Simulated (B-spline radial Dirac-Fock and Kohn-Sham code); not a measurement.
Method: Dirac-Fock ΔSCF + Breit + QED. Computed with an atomic code on a B-spline grid. Electron correlation is not included.

Question: An atom or ion in its tabulated ground configuration has these computed binding energies (the last is its least bound level). Which is it?

| level | binding energy (eV) |
| --- | --- |
| L1 | 16561.8 |
| L2 | 15981.5 |
| L3 | 14357.8 |
| M1 | 6037.8 |
| M2 | 5789.8 |
| M3 | 5399.8 |
| M4,5 | 4985.3 |

Answer: Ir⁵²⁺: Z = 77 with 25 electrons, [Ar] 3d7.

Question: An atom or ion in its tabulated ground configuration has these computed binding energies (the last is its least bound level). Which is it?

```
level  binding energy (eV)
   1s             157282.2
2p1/2              33412.4
   3s              12045.8
3p1/2              11612.7
3p3/2               9937.2
3d5/2               8982.0
4p3/2               4987.2
```

Answer: Lr⁶⁷⁺: Z = 103 with 36 electrons, [Ar] 3d10 4s2 4p6. The hydrogen-like estimate √(E/Ry) = 107.5 for the K level lies 4.5 above Z (screening lowers it, relativity raises it); the outermost level, at 4987.2 eV, fixes the charge.

Question: Identify the element and charge state from the binding energies below (tabulated ground configuration; the least bound level is included).

```tsv
level	binding energy (eV)
L1	4965.0
L2	4632.5
M4	601.9
M5	591.5
N1	197.1
O1	27.66
O2,3	17.19
```

Answer: Te⁺: Z = 52 with 51 electrons, [Kr] 4d10 5s2 5p3.

Question: An atom or ion in its tabulated ground configuration has these computed binding energies (the last is its least bound level). Which is it?

| level | binding energy (eV) |
| --- | --- |
| 2s | 31008.0 |
| 2p1/2 | 30130.5 |
| 2p3/2 | 24888.7 |
| 3s | 11407.6 |
| 3p1/2 | 11026.7 |
| 3p3/2 | 9716.1 |
| 3d | 9015.4 |

Answer: Cf⁷¹⁺: Z = 98 with 27 electrons, [Ar] 3d9.
